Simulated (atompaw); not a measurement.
## Before and after: PAW (atompaw) potential for Cm (Z = 96)

atompaw 4.2.0.5 input, output lines left out:

```
Cm 96
GGA-PBE scalarrelativistic loggrid 2001 logderivrange -6 5 276
7 7 6 5 0 0
7 0 1.5
7 1 0
6 2 1
5 3 7
0 0 0
c
c
c
c
c
v
v
c
c
c
c
v
v
c
c
c
v
c
v
3
3.00 2.35 2.20 2.80
n
n
y
4
n
y
-0.1
n
bloechl gaussian
4 0 troulliermartins
```

Change: waves 6s (bound): rc 1.80 bohr; 7s (bound): rc 3.00 bohr; 6p (bound): rc 3.00 bohr; 7p (bound): rc 2.55 bohr; 6d (bound): rc 3.00 bohr; 6d channel at 4 Ry: rc 3.00 bohr; 5f (bound): rc 0.95 bohr; 5f channel at -0.1 Ry: rc 0.95 bohr; augmentation gaussian compensation charge, radius 2.35 bohr; PAW radius 3.00 bohr; waves and projectors: custom polynom vanderbiltortho.

Cutoffs: the cutoffs (Ry, on a coarse ladder) from which the occupation-weighted sum of valence levels, in a spherical-Bessel basis at the reference potential, stays within 10 and 1 mRy of its value at 400 Ry; they do not see the model core or the augmentation charge, which bear on the density cutoff.

Task: What does the change do?

Result: The potential gets harder (50 Ry and 70 Ry → 180 Ry and 230 Ry); a bound ghost appears in p, which as a rule spoils a file; the range in which the p phases agree widens (upper end 0.6 → at the end of the scan); the range in which the f phases agree widens (upper end 1.4 → at the end of the scan).

```tsv
quantity	base	changed
cutoff, loose	50 Ry	180 Ry
cutoff, tight	70 Ry	230 Ry
loose cutoff by channel (10 mRy a level)	s 40 Ry, p 30 Ry, d 30 Ry, f 40 Ry	s 10 Ry, p 8 Ry, d 8 Ry, f 110 Ry
bound ghosts	none	p
s: phases at 3.02 bohr within 0.05 rad from the reference energy up to (Ry; the scan ends near 5)	-0.2	0.3
p: phases at 3.02 bohr within 0.05 rad from the reference energy up to (Ry; the scan ends near 5)	0.6	to the end of the scan
d: phases at 3.02 bohr within 0.05 rad from the reference energy up to (Ry; the scan ends near 5)	to the end of the scan	to the end of the scan
f: phases at 3.02 bohr within 0.05 rad from the reference energy up to (Ry; the scan ends near 5)	1.4	to the end of the scan
lowest overlap eigenvalue by channel	s 0.12, p 0.27, d 0.47, f 1.00	s 0.43, p 0.89, d 0.81, f 1.00
```

 A true bound ghost makes a file unfit for plane-wave use even where its test errors are small: the radial tests pick states by their node count and pass the ghost by. The cutoffs see the waves, projectors and local potential, not the compensation charge or the core.

Of two timed runs behind this, the shorter took 10 s of wall time and the longer 11 s, on one thread (processor not recorded).
